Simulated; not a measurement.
Ar, 18 electrons, occupied as [Ar].

Calculated with a radial shooting solver on a logarithmic mesh with Libxc functionals: non-relativistic Kohn-Sham, PBE, spin-unpolarised, spherical densities, point nucleus.

Energy parts (eV):
| part | energy |
|---|---|
| total | -14349.819 |
| kinetic | 14333.142 |
| electron-nucleus | -34151.776 |
| Hartree | 6303.819 |
| exchange-correlation | -835.004 |

Orbitals (lengths in bohr, moments of r in powers of bohr; r(max) is where P^2 peaks; r(90%) holds 90 % of the orbital's charge):
orbital  occ.  eigenvalue (eV)  r(90%)      <r>     <r^2>   r(max)
1s          2        -3106.578   0.154  0.08620  0.009984  0.05653
2s          2        -294.7258   0.650   0.4163    0.2056   0.3406
2p          6        -229.7656   0.625   0.3774    0.1770   0.2817
3s          2         -24.0609    2.15    1.413     2.325    1.181
3p          6         -10.2862    2.65    1.665     3.347    1.293

The highest occupied level is 3p at -10.286 eV. Summed over all electrons, <r^2> = 26.23 bohr^2, which gives a Langevin (diamagnetic) susceptibility term of -20.8 x 10^-6 cm^3/mol.

The calculation behind this took 0.73 s on one thread (processor not recorded).
